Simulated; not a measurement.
Problem. Charge is removed step by step from the 4d level of neutral zirconium, starting from [Kr] 4d2 5s2. Level of theory: scalar-relativistic Kohn-Sham, PBE, spin-unpolarised, spherical densities, point nucleus (a radial shooting solver on a logarithmic mesh with Libxc functionals). At the starting occupation the eigenvalue is -3.599 eV. Estimate the energy to remove one whole electron from this level, the eigenvalue at the end, and how far E(n) bends from a straight line.

Solution. Delta-SCF 7.664 eV; final eigenvalue -12.089 eV; the deviation from the straight line is -1.064 eV at 0.5 electron removed, the largest on the grid computed. Slater's transition state (half an electron removed) gives 7.572 eV. Integrating minus the eigenvalue over the occupation (Janak's theorem) gives 7.663 eV. In this scalar-relativistic scheme the density is built from large components alone, so the theorem holds only approximately. The mean slope of the eigenvalue, de/dn, is 8.49 eV per electron.

Cost: 5 timed runs behind this took 0.11 to 0.13 s of wall time each (median 0.12 s), on one thread (processor not recorded).
